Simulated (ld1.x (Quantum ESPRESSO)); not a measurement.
# Pseudopotential generation for lanthanum: ultrasoft, PBE, scalar-relativistic.

The input file (ld1.x (Quantum ESPRESSO) 7.5):

```
&input
   title='La', zed=57., rel=1, dft='PBE', iswitch=3,
   config='[Xe] 4f0 5d1 6s1.5 6p0.5',
   nld=4, rlderiv=4.45, eminld=-2.0, emaxld=5.0, deld=0.02
 /
 &inputp
   pseudotype=3, tm=.true., lloc=-1, rcloc=1.70,
   nlcc=.false.,
   which_augfun='PSQ', rmatch_augfun=1.05,
   file_pseudopw='La.UPF', file_wfcaegen='ae.wfc', file_wfcncgen='nc.wfc', file_beta='beta', file_chi='chi', file_wfcusgen='us.wfc'
 /
8
6S  1  0   1.50   0.00  3.20  4.10  0.0
6S  1  0   0.00   1.30  3.20  4.10  0.0
6P  2  1   0.50   0.00  3.20  4.10  0.0
6P  2  1   0.00   1.25  3.20  4.10  0.0
5D  3  2   1.00   0.00  3.00  3.60  0.0
5D  3  2   0.00   2.15  3.00  3.60  0.0
4F  4  3   0.00   0.00  1.15  1.35  0.0
4F  4  3   0.00   4.45  1.15  1.35  0.0
 &test
   configts(1)='4f0 5d1 6s1.5 6p0.5'
 /
```

Command:

```bash
ld1.x < La.in > La.out
```

Resulting log (shortened: banner, matrices, multipoles, cross overlaps and the repeated all-electron block are left out):

```
[... start of the log left out ...]
      Local pseudo, rcloc= 1.702 Estimated cut-off energy=     8.53 Ry
      Wfc-us  6S rcutus= 4.083  Estimated cut-off energy=     7.48 Ry
      Wfc-us  6S rcutus= 4.083  Estimated cut-off energy=     6.06 Ry
      Wfc-us  6P rcutus= 4.083  Estimated cut-off energy=     4.27 Ry
      Wfc-us  6P rcutus= 4.083  Estimated cut-off energy=     7.05 Ry
      Wfc-us  5D rcutus= 3.604  Estimated cut-off energy=     8.95 Ry
      Wfc-us  5D rcutus= 3.604  Estimated cut-off energy=     9.32 Ry
      Wfc-us  4F rcutus= 1.359  Estimated cut-off energy=    84.79 Ry
      Wfc-us  4F rcutus= 1.359  Estimated cut-off energy=   147.60 Ry

     Q pseudized with Bessel functions
     Expected ecutrho=     555.2484 due to l1=  2   l2=  3

       Warning: n=1, l=0 expected 0 nodes, found 1
       Setting wfc to zero for this iteration
       (This warning will only be printed once per wavefunction)

       Zero norm: self consistency problem; state:  3 (l=  0, j=0.0)

     ------------------- End of pseudopotential generation -------------------

     Computing logarithmic derivative in   4.42920
       Zero norm: self consistency problem; state:  3 (l=  0, j=0.0)

       Warning: n=2, l=1 expected 0 nodes, found 1
       Setting wfc to zero for this iteration
       (This warning will only be printed once per wavefunction)

       Zero norm: self consistency problem; state:  4 (l=  1, j=0.0)

 %%%%%%%%%%%%%%%%%%%%%%%%%%%%%%%%%%%%%%%%%%%%%%%%%%%%%%%%%%%%%%%%%%%%%%%%%%%%%%
     Error in routine chargeps (1):
     negative rho
 %%%%%%%%%%%%%%%%%%%%%%%%%%%%%%%%%%%%%%%%%%%%%%%%%%%%%%%%%%%%%%%%%%%%%%%%%%%%%%

     stopping ...
```

The run stopped because the pseudo-density turned negative during the self-consistent test, most likely because a state had been found with a wrong node count and its wave set to zero before.

The run took about 0.83 s on one core of a shared server CPU.
